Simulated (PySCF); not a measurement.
Species: 2-methoxy-1,3-cyclohexadiene, C7H10O.
Geometry (GFN2-xTB, Å), atoms numbered from 1 in this order:
```xyz
18
C7H10O angstrom
C      2.9088    0.0560   -0.1381
O      1.7940   -0.1154   -0.9731
C      0.5541    0.0153   -0.4113
C      0.2747    0.2920    0.8660
C     -1.1530    0.4654    1.3040
C     -2.1045   -0.4163    0.4972
C     -1.7752   -0.3625   -0.9646
C     -0.5252   -0.1769   -1.3745
H      3.7838   -0.0796   -0.7720
H      2.9294    1.0590    0.3015
H      2.9227   -0.6871    0.6666
H      1.0375    0.4752    1.6050
H     -1.4347    1.5184    1.1718
H     -1.2459    0.2368    2.3673
H     -3.1367   -0.1072    0.6704
H     -2.0155   -1.4586    0.8280
H     -2.5779   -0.5310   -1.6668
H     -0.2451   -0.1774   -2.4158
```

The calculation used TDDFT PBE0/def2-SVPD, vertical, gas phase, core orbitals frozen in the response (PySCF).

Computed states:

```csv
state,E (eV),f
S1,4.65,0.069
S2,5.63,0.0072
S3,6.10,0.012
S4,6.32,0.045
S5,6.37,0.036
S6,6.63,0.075
```

Broadening: Gaussians 0.4 eV wide at half height, area fixed by f = 4.319×10⁻⁹ ∫ε dν̃. The width is an assumption, not a result. The curve ends short of the highest state used, and states not computed would add to its high-energy end.

Question: Give the broadened spectrum and its maxima.

Answer: 
λ (nm), ε (L mol⁻¹ cm⁻¹) and a bar:
```
    205.7       1810 ############
    207.5       1256 ########
    209.3        879 ######
    211.2        639 ####
    213.0        527 ###
    214.8        489 ###
    216.7        492 ###
    218.5        504 ###
    220.3        502 ###
    222.1        475 ###
    224.0        421 ###
    225.8        353 ##
    227.6        278 ##
    229.4        207 #
    231.3        143 #
    233.1         96 #
    234.9         64 
    236.7         47 
    238.6         46 
    240.4         65 
    242.2        109 #
    244.0        189 #
    245.9        327 ##
    247.7        524 ###
    249.5        799 #####
    251.4       1182 ########
    253.2       1630 ##########
    255.0       2145 ##############
    256.8       2701 #################
    258.7       3290 #####################
    260.5       3803 ########################
    262.3       4226 ###########################
    264.1       4523 #############################
    266.0       4672 ##############################
    267.8       4649 ##############################
    269.6       4475 #############################
    271.4       4172 ###########################
    273.3       3748 ########################
    275.1       3285 #####################
    276.9       2799 ##################
    278.7       2321 ###############
    280.6       1852 ############
    282.4       1457 #########
    284.2       1120 #######
    286.1        827 #####
    287.9        607 ####
    289.7        436 ###
    291.5        307 ##
    293.4        207 #
    295.2        140 #
    297.0         93 #
    298.8         61 
    300.7         38 
    302.5         24 
    304.3         15 
    306.1          9
```

Maxima: 267 nm (4.65 eV), ε about 4700, made up of S1 (100%); 219 nm (5.66 eV), ε about 510, made up of S2 (94%) (hardly more than a shoulder) (ε in L mol⁻¹ cm⁻¹; maxima over ε = 5, shares over 10%). At its high-energy end, 6.03 eV, the curve is still rising (ε about 1800, from S3, S4 and S5).

Question: Coming from long wavelengths, where does ε first pass 100 L mol⁻¹ cm⁻¹?

Answer: At about 297 nm (4.18 eV), 0.47 eV below S1.

Question: What would ε be at 4.65 eV, the highest of these maxima, with half the width (0.2 eV)?

Answer: About 9360 L mol⁻¹ cm⁻¹ against 4680, a factor of about 2.00; a lone state at its own centre would give exactly 2.

Question: On this curve, what absorbance would a 10⁻³ mol/L sample give at 266 nm over a 1 cm path?

Answer: 266 nm is 4.661 eV, where ε is about 4700 L mol⁻¹ cm⁻¹, so A = ε c l ≈ 4.7 (Beer–Lambert, with the gas-phase spectrum and the assumed width).

Hardware: one thread of an Intel Xeon at 2.70 GHz, no GPU, shared host with 64 logical CPUs at a one-minute load of 54. Cost: 65 s wall, 0.94 GiB resident at most.

One conformer stands for the species.
